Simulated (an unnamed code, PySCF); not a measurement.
Constitutional and geometric isomers with formula CH5BN2. Gas-phase values, no solvent. One relaxed conformer stands for each flexible species; it need not be the lowest. Strings in code marks are SMILES.

Quantity: electronic energy of isomers of CH5BN2 relative to `C=NBN` (C–N–B–N torsion -91°, N–B–N–H torsion -173°), in eV. The restricted reference of `[H]/N=C\BN` is unstable towards unrestricted orbitals.

Level 1: frozen-core CCSD(T)/cc-pVTZ // B3LYP-D3(BJ)/def2-TZVP (unnamed code)
Level 2: PBE-D3(BJ)/def2-TZVP // B3LYP-D3(BJ)/def2-TZVP (PySCF)
Level 3: M06-2X/6-31G* // B3LYP-D3(BJ)/def2-TZVP (PySCF)
Level 4: HF/STO-3G // B3LYP-D3(BJ)/def2-TZVP (PySCF)

| species | level 1 | level 2 | level 3 | level 4 |
|---|---|---|---|---|
| `[H]/N=C(\B)N` (H–B–C–N torsion -122°, N–C–N–H torsion 7°) | … | … | 2.19 | 2.75 |
| `B=C(N)N` (N–C–N–H torsion -64°, N–C–N–H torsion -64°) | … | 3.46 | 3.80 | 4.52 |
| `[H]/N=C\BN` (N–C–B–N torsion -180°, C–B–N–H torsion 0°) | 0.50 | 0.57 | 0.67 | 0.63 |
| `[H]/N=C/NB` (H–B–N–C torsion 0°, B–N–C–N torsion 0°) | … | 0.83 | 0.77 | 0.81 |
| `B=NCN` (B–N–C–N torsion -12°, N–C–N–H torsion -177°) | 1.30 | 1.33 | … | 1.00 |

What belongs in the gaps?


- `[H]/N=C(\B)N` (H–B–C–N torsion -122°, N–C–N–H torsion 7°), level 1: 2.11
- `[H]/N=C(\B)N` (H–B–C–N torsion -122°, N–C–N–H torsion 7°), level 2: 1.97
- `B=C(N)N` (N–C–N–H torsion -64°, N–C–N–H torsion -64°), level 1: 3.67
- `[H]/N=C/NB` (H–B–N–C torsion 0°, B–N–C–N torsion 0°), level 1: 0.81
- `B=NCN` (B–N–C–N torsion -12°, N–C–N–H torsion -177°), level 3: 1.29
